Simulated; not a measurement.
Compare A (`C=C[SiH2][SnH3]`) with its isomer B (`C1[CH2][SnH2][SiH2]1`).

Calculated with an electronic-structure code (gas phase, PBE0-D4/def2-TZVP geometries, no zero-point term in ΔE). CCSD(T)/CBS adds triple-zeta CCSD(T) − MP2 to the extrapolated MP2 energy (def2 sets, frozen cores). Functionals use def2-TZVPP. B3LYP here is the variant with VWN-RPA as its local correlation; programs differ in this. Elements past krypton have def2 core potentials. For Sn outer-core shells are correlated without core-valence functions, which leaves a few kJ/mol of doubt a bond. One conformer a species, not always the lowest.

Q: Which isomer does CCSD(T)/CBS put lower? Give the gap. (An estimate is asked.)

A: the program gave: B, by 28.2 kJ/mol.

Q: Give E(B) − E(A) in kJ/mol with PBE0-D4, PBE-D4, ωB97M-V, CCSD/def2-TZVPP, HF/def2-TZVPP, B2PLYP, B3LYP. (Estimate.)

A: Computed: PBE0-D4 -35.2, PBE-D4 -31.6, ωB97M-V -24.6, CCSD/def2-TZVPP -19.7, HF/def2-TZVPP 14.9, B2PLYP -16.1, B3LYP -6.5. The order is the other way round with HF/def2-TZVPP.

Largest T1 diagnostic: 0.013.

From PBE to PBE0 (25 % exact exchange), in def2-TZVPP and without D4, E(B) − E(A) moves by −4.2 kJ/mol. In def2-TZVPP, CCSD(T) changes the Hartree–Fock value by −37.8 kJ/mol (the triples alone add −3.2 kJ/mol) and MP2 changes it by −52.6 kJ/mol.

Wall times of runs on species here (12 atoms): PBE-D4/def2-TZVPP single point (2 runs), 1.9 to 3 s each; PBE0-D4/def2-TZVPP single point (2 runs), 2.3 to 3.5 s each; PBE0-D4/def2-TZVP relaxation (2 runs), 23 to 25 s each; CCSD(T)/def2-TZVPP single point (2 runs), 64 s to 4.1 min each. They ran on 4 threads of Arm Neoverse V1 or Intel Xeon 6975P-C. The hosts were shared, and the program was a development build.
